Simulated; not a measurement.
Calculated with an electronic-structure code (gas phase, PBE0-D4/def2-TZVP geometries, no zero-point term in ΔE). CCSD(T)/CBS adds triple-zeta CCSD(T) − MP2 to the extrapolated MP2 energy (def2 sets, frozen cores). This one scheme is used for every species. Functionals use def2-TZVPP. For Se outer-core shells are correlated without core-valence functions, which leaves a few kJ/mol of doubt a bond. Scalar relativity is left out up to krypton. Each species was taken in one conformer, which may not be the lowest.

Consider the ligand exchange at a B–N bond: `NCB(N)O` + H₂Se → `NCB(O)[SeH]` + NH₃.

| species | r2SCAN energy (Eh) |
| --- | --- |
| `NCB(N)O` | -251.96771 |
| H₂Se | -2402.73603 |
| `NCB(O)[SeH]` | -2598.13167 |
| NH₃ | -56.54856 |

**Question.** Work out ΔE.

**Answer.** ΔE = (-2598.13167) + (-56.54856) − (-251.96771) − (-2402.73603) = 0.02351 Eh = +61.7 kJ/mol. CCSD(T)/CBS gives +59.2 kJ/mol.

Largest T1 diagnostic among the species: 0.011.

The D4 term adds −4.7 kJ/mol with B3LYP and −2.6 kJ/mol with PBE0; it sums over pairs of atoms, weighted by their polarisabilities, and B3LYP, whose exchange is more repulsive, gets the larger term. In def2-TZVPP, CCSD(T) changes the Hartree–Fock value by −13.6 kJ/mol (the triples alone add −3.3 kJ/mol) and MP2 changes it by −17.6 kJ/mol. From PBE to PBE0 (25 % exact exchange), in def2-TZVPP and without D4, ΔE moves by +4.9 kJ/mol.

B3LYP here is the variant with VWN-RPA as its local correlation; programs differ in this.

Wall-clock times of runs on species here (3 to 12 atoms): PBE0-D4/def2-TZVPP single point (4 runs), 0.46 to 3.6 s each; PBE0-D4/def2-TZVP vibrational analysis (3 runs), 4.5 s to 3.2 min each; PBE0-D4/def2-TZVP relaxation (4 runs), 2.4 to 69 s each; CCSD(T)/def2-TZVPP single point (4 runs), 1.4 s to 4.7 min each. They ran on 2 to 4 threads of AMD EPYC 7R13 or Arm Neoverse V1 (where recorded). Some hosts were shared with other jobs. The program was a development build.
